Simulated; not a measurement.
Reactions of `CC#[C][GeH2][OH]`.

Gas-phase electronic energies from the program, PBE0-D4/def2-TZVP geometries. CBS: MP2 limit from def2 TZ/QZ plus the TZ coupled-cluster correction, frozen cores. This one scheme is used for every species. For Br, Ge outer-core shells are correlated without core-valence functions, which leaves a few kJ/mol of doubt a bond. Scalar relativity is left out up to krypton. Each species was taken in one conformer, which may not be the lowest.

**Question.** Order these by ΔE at CCSD(T)/CBS, lowest first. (Estimate.)
A. `CC#[C][GeH2][OH]` + `SS` → `[OH][GeH2][S]S` + `C#CC`
B. `CC#[C][GeH2][OH]` + `CNCF` → `[OH][GeH2][NH]CF` + `CC#CC`
C. `CC#[C][GeH2][OH]` + HBr → `[OH][GeH2][Br]` + `C#CC`
D. `CC#[C][GeH2][OH]` + `CS[SiH3]` → `CC#[C][GeH3]` + `OCS[SiH3]`
E. `CC#[C][GeH2][OH]` + `N[CH2][GeH3]` → `N[CH2][GeH2][OH]` + `CC#[C][GeH3]`

**Answer.** C (-0.67 eV), B (-0.47 eV), A (-0.35 eV), E (-0.01 eV), D (+1.16 eV).

Largest T1 diagnostic: 0.012, for `[OH][GeH2][S]S`.

Wall-clock times of runs on species here: PBE0-D4/def2-TZVP vibrational analysis (12 runs), 3.5 s to 3.1 min each. They ran on 2 to 4 threads of various AMD EPYC, Arm Neoverse and Intel Xeon processors (where recorded). Some shared hosts; development build.
